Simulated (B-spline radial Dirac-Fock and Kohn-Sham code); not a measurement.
# X-ray scattering factor of Ra⁴⁸⁺

System: the Ra⁴⁸⁺ ion, configuration [Kr] 4d4.

The computed values come from a radial atomic solver: Dirac-Fock densities. f₀ is the Fourier transform of the spherical electron density, S the Waller-Hartree incoherent function, and s = sin θ/λ. The electron scattering factor follows from the Mott-Bethe formula f_e = 0.023934 Å⁻¹·(Z − f₀)/s².

```csv
s (Å⁻¹),f₀,S,f_e (Å)
0,40.000,0.000,–
0.05,39.964,0.032,459.878
0.1,39.856,0.128,115.227
0.15,39.678,0.287,51.402
0.2,39.430,0.505,29.062
0.25,39.116,0.780,18.720
0.3,38.737,1.109,13.101
0.35,38.298,1.486,9.711
0.4,37.802,1.907,7.509
0.45,37.254,2.366,5.998
0.5,36.657,2.859,4.915
0.6,35.340,3.922,3.501
0.7,33.892,5.055,2.643
0.8,32.355,6.222,2.081
0.9,30.770,7.394,1.691
1,29.176,8.550,1.408
1.1,27.605,9.675,1.195
1.2,26.086,10.763,1.029
1.4,23.283,12.812,0.790
1.6,20.866,14.692,0.628
1.8,18.849,16.409,0.511
2,17.186,17.964,0.424
2.5,14.082,21.196,0.283
3,11.710,23.714,0.203
3.5,9.672,25.803,0.153
4,7.990,27.596,0.120
5,5.855,30.469,0.079
6,4.856,32.582,0.055
```

f₀ starts at the number of electrons, 40, and has fallen to half at s ≈ 1.69 Å⁻¹. The sum of ⟨r²⟩ over the electrons is 1.957 bohr². For an ion f_e diverges as s goes to zero, because of the net charge.
